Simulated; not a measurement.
Results of a calculation; reference values are marked as such.
Task: Species: Rn IV. Configuration: [Hg] 6p3. Level of theory: non-relativistic Kohn-Sham, exchange-only B88, spin-polarised, spherical densities, point nucleus; open shells are filled with parallel spins first (spin-orbit coupling, left out, can overturn this in heavy ions); relativity is left out, which matters for an element this heavy (a radial shooting solver on a logarithmic mesh with Libxc functionals). Some entries of the table are withheld. Estimate them.

| orbital | occ. | eigenvalue (Ry) | <1/r> (bohr^-1) |
|---|---|---|---|
| 1s up | 1 | -6416.329 | 85.45 |
| 1s down | 1 | -6416.324 | 85.45 |
| 2s up | 1 | -1095.951 | 20.20 |
| 2s down | 1 | -1095.949 | 20.20 |
| 2p up | 3 | -1057.604 | 20.24 |
| 2p down | 3 | -1057.599 | 20.24 |
| 3s up | 1 | -269.0220 | 7.895 |
| 3s down | 1 | -269.0189 | 7.895 |
| 3p up | 3 | -250.5583 | 7.856 |
| 3p down | 3 | -250.5544 | 7.856 |
| 3d up | 5 | -216.0641 | 7.799 |
| 3d down | 5 | -216.0605 | 7.799 |
| 4s up | 1 | -64.68574 | 3.518 |
| 4s down | 1 | -64.67939 | 3.518 |
| 4p up | 3 | -56.40794 | 3.436 |
| 4p down | 3 | -56.40110 | 3.437 |
| 4d up | 5 | -41.05278 | 3.272 |
| 4d down | 5 | -41.04559 | 3.273 |
| 4f up | 7 | -20.02561 | 2.996 |
| 4f down | 7 | -20.01805 | 2.997 |
| 5s up | 1 | -13.92254 | 1.562 |
| 5s down | 1 | -13.90388 | 1.562 |
| 5p up | 3 | -10.95366 | 1.464 |
| 5p down | 3 | -10.93308 | 1.465 |
| 5d up | 5 | -5.95014 | 1.234 |
| 5d down | 5 | -5.91339 | 1.241 |
| 6s up | 1 | -3.27126 | (1) |
| 6s down | 1 | -3.05791 | (2) |
| 6p up | 3 | -2.51393 | 0.5680 |
| 6p down | 0 | -2.28927 | 0.5689 |

Result: 
(1) 6s up <1/r> (bohr^-1): 0.6423
(2) 6s down <1/r> (bohr^-1): 0.6511

Run time: the run behind this took 0.34 s on one thread (processor not recorded).
